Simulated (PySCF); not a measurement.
## Trend along the halogens: MC molecules

PBE0 with triple-zeta basis sets in PySCF, for the lowest determinant that a PBE0 search found; no spin–orbit coupling. De refers to high-spin ground-configuration atoms. A positive dipole means M(−)C(+).

```csv
M,basis,state (unpaired electrons),Re (Å),ωe (cm⁻¹),De (eV),μ (D)
F,def2-TZVPP,doublet (π ↑),1.268,1339,5.84,-0.80
Cl,def2-TZVPP,doublet (π ↑),1.645,892,4.39,-1.55
Br,def2-TZVPP,doublet (π ↑),1.815,745,3.73,-1.52
I,def2-TZVPP,doublet (π ↑),2.020,653,3.11,-1.76
At,x2c-TZVPPall,doublet (π ↑),2.118,612,n/a,-1.94
```

(1) By what factor does the well depth vary along the series?

The rows differ in basis set, which adds steps of its own.

Down a group the atoms grow and get heavier, so bonds lengthen and wavenumbers fall; this series shows no clear exception.

Spin–orbit coupling is left out, which matters for elements this heavy, above all for dissociation energies. States were picked by a PBE0 search and need not be the measured ground states.

## Answers

(1) At PBE0 it runs from 3.11 eV (CI) to 5.84 eV (CF), a factor of 1.88.
